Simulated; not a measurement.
Final energies of [ZrO]+ in kcal/mol relative to the state "doublet", each level at its own relaxed geometry (unnamed code in def2-TZVP with def2 ECPs; correlated levels with the program's default frozen cores; the program runs unrestricted). An optimiser finds the nearest stationary point, so a lower structure may exist.

The multiplicity alone is fixed; the levels may sit in different spatial states of the open shells.

CCSD(T) started from a stationary point reached with PBE0/def2-TZVP with def2 ECPs, and so inherits that basin.

The structure taken as zero, at frozen-core CCSD(T)/def2-TZVP with def2 ECPs:

```xyz
2

Zr    -0.0089    -0.0015    -0.8552
O      0.0089     0.0015     0.8552
```
Charge +1, spin multiplicity 2.

```
state          ends at CCSD(T) as   PBE  r2SCAN  B3LYP (VWN5)  PBE0  CCSD(T)
-------  ------------------------  ----  ------  ------------  ----  -------
quartet  bonds of the start (C∞v)  83.4    75.6          75.6  76.7     79.1
doublet  bonds of the start (C∞v)   0.0     0.0           0.0   0.0      0.0
```

Frozen orbitals beyond the core potentials: 1. Spin–orbit coupling is left out, which matters for heavy atoms.
